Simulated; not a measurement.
Reaction (redistribution): `C=[C]([AlH2])[SiH2]S` + `C[Se][SiH2]O` → `C[Se][SiH2]S` + `C=[C]([AlH2])[SiH2]O`

Program: an electronic-structure code. Geometries: PBE0-D4/def2-TZVP. ΔE: electronic, gas phase. CBS: MP2 limit from def2 TZ/QZ plus the TZ coupled-cluster correction, frozen cores. DFT in def2-TZVPP. B3LYP here is the variant with VWN-RPA as its local correlation; programs differ in this. For Se outer-core shells are correlated without core-valence functions, which leaves a few kJ/mol of doubt a bond. Scalar relativity is left out up to krypton. One conformer a species, not always the lowest. Close contacts that the SMILES don't draw, and that count in the energies: S···Al 2.57 Å in `C=[C]([AlH2])[SiH2]S`.

CCSD(T)/CBS gives +2.7 kcal/mol.

(1) Another level gave +5.5 kcal/mol. Which?
A. MP2/def2-TZVPP
B. B3LYP/def2-TZVPP
C. PBE0/def2-TZVPP
D. PBE-D4/def2-TZVPP

Largest T1 diagnostic among the species: 0.012.

Answers

(1) D. PBE-D4 5.5, MP2/def2-TZVPP 2.9, B3LYP 1.6, PBE0 4.3 kcal/mol.

In def2-TZVPP, CCSD(T) changes the Hartree–Fock value by +4.8 kcal/mol (the triples alone add +0.8 kcal/mol) and MP2 changes it by +4.9 kcal/mol. The D4 term adds +0.9 kcal/mol with B3LYP and +0.4 kcal/mol with PBE0; it sums over pairs of atoms, weighted by their polarisabilities, and B3LYP, whose exchange is more repulsive, gets the larger term.

CCSD(T)/CBS has its own doubt, a few kJ/mol and more with outer-core shells, so smaller differences from it don't rank the levels.

Wall times of runs on species here (10 to 12 atoms): PBE-D4/def2-TZVPP single point (4 runs), 2 to 3.1 s each; PBE0-D4/def2-TZVPP single point (4 runs), 2.5 to 4.3 s each; CCSD(T)/def2-TZVPP single point (4 runs), 2 to 2.9 min each; PBE0-D4/def2-TZVP vibrational analysis (2 runs), 2.9 to 3.7 min each. They ran on 4 threads of Arm Neoverse V1 or Arm Neoverse V2 (where recorded). Some hosts were shared with other jobs. The program was a development build.
